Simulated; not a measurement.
H9NSi3: structure from calculated spectroscopic constants

These gas-phase data were calculated for one isomer of H9NSi3 at PBE0-D3(BJ)/def2-SVP (harmonic, unscaled wavenumbers; equilibrium rotational constants with average atomic masses):

- rotational constants: 4.648, 1.795, 1.358 GHz
- all wavenumbers above 1500 cm⁻¹: 3600, 2245, 2234, 2227, 2226, 2218, 2209, 2200, 2186

Candidates:

(1) `[SiH3]N[SiH2][SiH3]`, a singlet
(2) `[SiH3]N([SiH3])[SiH3]`, a singlet

**Question.** Which structure fits?

**Answer.** Candidate (1). The band at 3600 cm⁻¹ lies where the N–H stretch is expected; (2) has no mode between 3250 and 3800 cm⁻¹.

The same quantities for all candidates:

```
     rotational constants (GHz)                           wavenumbers above 1500 cm⁻¹  E above the lowest, PBE0-D3(BJ)/def2-SVP (kcal/mol)
(1)         4.648, 1.795, 1.358  3600, 2245, 2234, 2227, 2226, 2218, 2209, 2200, 2186                                                  9.4
(2)          3.04, 3.039, 1.605  2239, 2236, 2236, 2228, 2227, 2225, 2225, 2225, 2225                                                  0.0
```

Harmonic stretches to hydrogen usually lie a few per cent above observed fundamentals. Each candidate is one conformer. Programs: an electronic-structure code.

Run times: 5 timed runs behind this (inputs of 13 atoms) took 14 s to 3.1 min of wall time each (median 50 s), on 2 threads of Intel Xeon Platinum 8259CL (Skylake/Cascade Lake). Launch command: `dft run input.yaml --threads 2 --pin off --max-ram 4350MiB --events-out events.jsonl --progress --plain --runs-dir runs`. The hosts were shared, so the times are rough. The program was a development build.
